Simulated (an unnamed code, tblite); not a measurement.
Spin states of Ru(C6H6)Cl2(py) (C₁₁H₁₁Cl₂NRu), formally d⁶, each relaxed with PBE-D4/def2-SVP in the unnamed code. Electronic energies in the gas phase.

In the def2 sets Ru takes a core potential; there is no spin–orbit coupling. The xTB rows come from tblite. LC-ωPBE has ω = 0.4 bohr⁻¹. B3LYP takes the VWN-RPA correlation. Correlated methods freeze 22 core orbitals; core or outer-core shells of Ru are correlated, in sets that lack core-valence functions. Single mean-field runs in def2-TZVP are fitted with def2-universal-jkfit.

Singlet geometry:

Cartesian coordinates in Å:
```
Ru -0.823 0.887 0.026
C -1.643 -1.104 0.153
C -1.832 -0.477 1.431
C -2.437 0.816 1.470
C -2.926 1.446 0.278
C -2.742 0.785 -0.976
C -2.140 -0.511 -1.054
H -1.060 -2.037 0.092
H -1.414 -0.926 2.344
H -2.439 1.379 2.415
H -3.312 2.474 0.312
H -2.977 1.323 -1.906
H -1.955 -0.984 -2.029
Cl 0.233 2.434 1.503
Cl -0.106 2.238 -1.802
N 1.091 0.024 -0.112
C 1.592 -0.343 -1.314
C 2.820 -1.003 -1.430
C 3.558 -1.285 -0.272
C 3.040 -0.882 0.967
C 1.806 -0.225 1.010
H 0.990 -0.047 -2.186
H 3.189 -1.281 -2.428
H 4.527 -1.803 -0.335
H 3.588 -1.062 1.903
H 1.371 0.164 1.942
```

Triplet geometry:

```xyz
26

Ru    0.075    0.069    1.140
C    -0.060   -1.976    0.530
C     1.245   -1.594    0.040
C     2.347   -1.442    0.941
C     2.112   -1.379    2.320
C     0.774   -1.487    2.811
C    -0.287   -1.908    1.945
H    -0.843   -2.322   -0.163
H     1.422   -1.577   -1.046
H     3.352   -1.249    0.539
H     2.932   -1.140    3.012
H     0.564   -1.350    3.881
H    -1.279   -2.133    2.364
Cl    1.709    1.822    1.324
Cl   -1.747    1.014    2.263
N    -0.606    0.940   -0.586
C    -1.926    0.908   -0.906
C    -2.404    1.382   -2.131
C    -1.502    1.920   -3.060
C    -0.144    1.972   -2.714
C     0.270    1.478   -1.474
H    -2.593    0.508   -0.129
H    -3.482    1.327   -2.340
H    -1.852    2.296   -4.033
H     0.607    2.397   -3.396
H     1.314    1.527   -1.131
```

Run but left out: HF/def2-TZVP, MP2/def2-TZVP (singlet: restricted singlet, unstable towards broken spin symmetry); B2PLYP/def2-TZVP (singlet: restricted singlet, unstable in another Hartree–Fock run and untested here).

Only these spin states were relaxed. A quintet, which d6 allows, wasn't run and may lie lower. The triplet has other bonds than the singlet, so the gap mixes isomer and spin.

```
              level  triplet − singlet (kcal/mol)  lowest of these                                  remarks
   PBE-D4/def2-TZVP                          33.1          singlet                                        –
r2SCAN-D4/def2-TZVP                          32.1          singlet  restricted SCF unstable in HF (singlet)
 B3LYP-D4/def2-TZVP                          28.3          singlet  restricted SCF unstable in HF (singlet)
  PBE0-D4/def2-TZVP                          33.6          singlet  restricted SCF unstable in HF (singlet)
```

Question: Estimate the rows for GFN1-xTB, GFN2-xTB, LC-ωPBE/def2-TZVP, RPA@PBE/def2-TZVP.

Answer: 
```tsv
level	triplet − singlet (kcal/mol)	lowest of these	remarks
GFN1-xTB	22.6	singlet	–
GFN2-xTB	18.2	singlet	–
LC-ωPBE/def2-TZVP	36.7	singlet	restricted SCF unstable in HF (singlet)
RPA@PBE/def2-TZVP	38.8	singlet	–
```

The xTB methods have no spin-polarisation term.

Question: How do the metal–ligand distances follow the spin state?

Answer: 
```
  state  donor atoms  mean metal–ligand distance (Å)  range (Å)  Mulliken spin on the metal (PBE0)
singlet            9                           2.218  2.10–2.38                                  0
triplet            9                           2.366  2.05–2.76                               1.35
```

⟨S²⟩ at PBE0-D4/def2-TZVP: singlet 0.00 (pure 0.00), triplet 2.02 (pure 2.00).

Time and hardware: 18 timed runs behind this (inputs of 26 atoms), on 1 to 2 threads of AMD EPYC 7R13, plus one NVIDIA H100 GPU for 14 of the runs. Of these: PBE-D4/def2-TZVP single point in the unnamed code (2 runs), 3.3 to 6.5 s each on one NVIDIA H100 GPU, with 2 threads; PBE0-D4/def2-TZVP single point in the unnamed code (2 runs), 6 s each on one NVIDIA H100 GPU, with 2 threads; B3LYP-D4/def2-TZVP single point in the unnamed code (2 runs), 6.5 to 7 s each on one NVIDIA H100 GPU, with 2 threads; r2SCAN-D4/def2-TZVP single point in the unnamed code (2 runs), 7 to 10 s each on one NVIDIA H100 GPU, with 2 threads; PBE-D4/def2-SVP relaxation in the unnamed code (2 runs), 58 to 96 s each on one NVIDIA H100 GPU, with 2 threads. The hosts and some GPUs were shared, so the times are rough. The unnamed code was a development build.
